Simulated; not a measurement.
The numbers below are computed, except where a source is named.
Pa8+, configuration [Hg] 6p3 (the NIST ground configuration).

Level of theory: non-relativistic Kohn-Sham, LDA (Slater exchange, Perdew-Wang correlation), spin-unpolarised, spherical densities, point nucleus; relativity is left out, which matters for an element this heavy (a radial shooting solver on a logarithmic mesh with Libxc functionals).

Energy parts (eV):
total: -679930.37
kinetic: 679745.18
electron-nucleus: -1604644.91
Hartree: 256224.39
exchange-correlation: -11255.02

Orbitals (lengths in bohr, moments of r in powers of bohr; <r^-3> diverges for s and p1/2):
| orbital | occ. | eigenvalue (eV) | <r^-3> | <r^2> |
|---|---|---|---|---|
| 1s | 2 | -98238.60 | - | 0.0003692 |
| 2s | 2 | -17081.91 | - | 0.005675 |
| 2p | 6 | -16526.72 | 27170 | 0.004167 |
| 3s | 2 | -4363.466 | - | 0.03427 |
| 3p | 6 | -4091.879 | 6132 | 0.03128 |
| 3d | 10 | -3582.911 | 1114 | 0.02369 |
| 4s | 2 | -1167.825 | - | 0.1550 |
| 4p | 6 | -1043.152 | 1571 | 0.1558 |
| 4d | 10 | -810.5119 | 261.4 | 0.1552 |
| 4f | 14 | -488.7953 | 66.54 | 0.1478 |
| 5s | 2 | -332.6185 | - | 0.6547 |
| 5p | 6 | -284.5249 | 376.7 | 0.7139 |
| 5d | 10 | -200.3942 | 52.62 | 0.8831 |
| 6s | 2 | -123.3700 | - | 2.661 |
| 6p | 3 | -107.1361 | 89.66 | 3.065 |

The highest occupied level is 6p at -107.14 eV. The density falls to 0.001 e/bohr^3 at r = 3.06 bohr. The electron density at the nucleus is 5.43e+05 e/bohr^3. For comparison, the ionisation energy in NIST's Atomic Spectra Database is 111 eV (theoretical). In exact Kohn-Sham theory the highest level is minus the ionisation energy, but local and semilocal functionals leave it too shallow, through self-interaction and a potential that decays too fast; potentials with the right tail come closer. Summed over all electrons, <r^2> = 34.33 bohr^2, which gives a Langevin (diamagnetic) susceptibility term of -27.2 x 10^-6 cm^3/mol.

Beside tabulated values, note that spin-unpolarised runs miss the spin-polarisation part of the exchange energy of open shells.

Run time: the calculation behind this took 0.12 s of wall time on one thread (processor not recorded).
